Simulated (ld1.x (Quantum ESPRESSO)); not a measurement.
Configuration tests for Fm (ultrasoft)

* Element: Fm (Z = 100)
* Generator: ld1.x (Quantum ESPRESSO) 7.5
* Type: ultrasoft
* Functional: PBE
* Relativity: scalar-relativistic
* Frozen core: [Rn] 5f11
* Valence charge: 3
* Reference configuration: 6d1 7s1.5 7p0.5
* Partial waves: 7s (bound): rcut 2.45, rcutus 2.90 bohr; 7s channel at 0.7 Ry: rcut 2.45, rcutus 2.90 bohr; 7p (bound): rcut 3.35, rcutus 4.15 bohr; 7p channel at 2.9 Ry: rcut 3.35, rcutus 4.15 bohr; 6d (bound): rcut 2.15, rcutus 2.50 bohr; 6d channel at 4.6 Ry: rcut 2.15, rcutus 2.50 bohr
* Local potential: all-electron potential smoothed inside 2.75 bohr (lloc = -1)
* Core correction: none
* Augmentation charge: PSQ, inside the norm-conserving radii

Energies are relative to the spin-unpolarised reference configuration 6d1 7s1.5 7p0.5; without spin polarisation the order of configurations can differ from experiment. Not all tests gave a result: test run stopped at test 5 of 7 (negative rho).

```json
{"valence configuration": "6d1 7s2 7p0", "charge": "0", "ΔE all-electron (eV)": "-1.928", "error AE − PS (meV)": "+19"}
{"valence configuration": "6d1 7s1 7p0", "charge": "+1", "ΔE all-electron (eV)": "5.676", "error AE − PS (meV)": "+22"}
{"valence configuration": "6d1 7s0 7p0", "charge": "+2", "ΔE all-electron (eV)": "19.268", "error AE − PS (meV)": "+379"}
{"valence configuration": "6d2 7s1 7p0", "charge": "0", "ΔE all-electron (eV)": "1.376", "error AE − PS (meV)": "+117"}
```

Levels in the configuration 6d1 7s2 7p0:

```tsv
level	all-electron (eV)	pseudo (eV)
6d	-1.603	-1.525
7s	-4.876	-4.935
```

The calculation behind this needed 2.7 s on one thread (processor not recorded).
